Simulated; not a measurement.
System: sum formula H4OF, charge 1, multiplicity 1. It need not be the lowest isomer of its formula. SMILES: F.[OH3+]
Geometry from a B3LYP-D3(BJ)/def2-TZVP optimisation:
```xyz
6

F      0.6613     0.5597    -0.9159
H      0.6358     0.5061    -1.8511
O     -0.6479    -0.5486     0.8888
H     -0.0963    -1.1224     1.4543
H     -0.1350    -0.1166     0.1145
H     -1.1731     0.0847     1.4145
```
Charge +1, spin multiplicity 1.

Q: Give the harmonic wavenumbers at B3LYP-D3(BJ)/def2-TZVP (finite differences of forces, unscaled).

A: 169, 331, 365, 381, 547, 998, 1660, 1671, 2834, 3645, 3712, 3898 cm⁻¹. Zero-point energy 28.9 kcal/mol.

Q: From these and the geometry, give the ideal-gas thermochemistry at 298.15 K and 1 atm (rigid rotor, harmonic oscillator).

A: Point group Cs, rotational symmetry number 1. Rotational constants 252.2, 7.917, 7.839 GHz. S(trans) 36.91, S(rot) 20.56, S(vib) 6.50, S(elec, spin only) 0.00, S 64.0 cal/(mol K). H(298) - H(0) 3.56 kcal/mol; G - E(el) 13.4 kcal/mol.
